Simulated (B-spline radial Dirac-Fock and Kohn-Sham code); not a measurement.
These are calculated numbers from a radial finite-basis atomic code; the model is ΔSCF Dirac-Fock with Breit, self-energy and vacuum polarisation, finite nucleus, configuration average. Free atoms and ions in their tabulated ground configurations, energies from the vacuum level.

Q: Order these levels by binding energy, lowest first.
A. Fr²⁺ 4p1/2
B. Au⁺ 4s
C. Bi⁴⁺ 4d5/2
D. Tl²⁺ 4s
E. Mt⁷⁺ 5p3/2
F. Ag⁶⁺ 3p3/2

A: C (495.5 eV), E (516.2 eV), F (689.0 eV), B (784.2 eV), D (879.8 eV), A (1033.2 eV).
